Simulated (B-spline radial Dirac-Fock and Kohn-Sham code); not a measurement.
## Total conversion coefficients of U against transition energy

Model: a Dirac-Hartree-Slater potential of the neutral atom with a Latter tail (no hole, which puts coefficients of high multipoles low close above an edge), finite nucleus with surface currents. Program: a B-spline atomic structure program. Subshells within 1 keV of threshold and pair formation are left out.

```
energy (keV)       E1       E2       M1        M3        M4        M5
        11.8     9.28   123000      644  3.73e+08  1.42e+11  3.44e+13
        12.9     7.32    79200      494  2.04e+08  6.70e+10  1.42e+13
        15.8     4.27    29000      270  5.17e+07  1.23e+10  1.93e+12
        16.3     3.93    24800      246  4.19e+07  9.46e+09  1.43e+12
          20     5.48    21200      136  3.01e+07  3.26e+09  2.27e+11
        24.8     4.93    11500      284  7.56e+06  6.03e+08  3.28e+10
        26.9     4.00     7730      223  4.44e+06  3.21e+08  1.60e+10
          50    0.788      372     35.6     84300  2.95e+06  8.07e+07
        94.9    0.145     17.5     5.47      1810     30800    467000
         100    0.127     13.7     4.70      1340     21600    312000
         103    0.117     11.9     4.31      1130     17700    248000
         117    0.350     6.79     14.3       604      7530     93800
         159    0.169     1.86     5.97       143      1090      9760
         200   0.0988    0.762     3.12      52.4       291      1980
         213   0.0854    0.604     2.61      40.2       206      1300
         372   0.0248    0.102    0.557      4.48      13.4      46.0
         500   0.0136   0.0477    0.250      1.55      3.82      10.2
         623  0.00887   0.0290    0.138     0.736      1.60      3.69
         624  0.00884   0.0289    0.138     0.732      1.59      3.66
         688  0.00736   0.0235    0.106     0.532      1.11      2.39
         690  0.00732   0.0233    0.105     0.527      1.09      2.37
         755  0.00621   0.0194   0.0829     0.395     0.787      1.62
        1000  0.00376   0.0112   0.0393     0.167     0.298     0.538
        1060  0.00340   0.0100   0.0337     0.140     0.246     0.434
        1530  0.00182  0.00506   0.0127    0.0498    0.0789     0.123
        1780  0.00142  0.00383  0.00848    0.0331    0.0509    0.0764
        2000  0.00117  0.00310  0.00620    0.0244    0.0367    0.0537
        2110  0.00107  0.00281  0.00537    0.0212    0.0317    0.0459
```

**Question.** How fast do they fall between 1780 and 2110 keV?

**Answer.** As powers of the energy: E1 E^-1.64, E2 E^-1.83, M1 E^-2.69, M3 E^-2.62, M4 E^-2.79, M5 E^-3.00.

Values without a named source are computed, but for edge energies of neutral atoms, which are taken from tables.
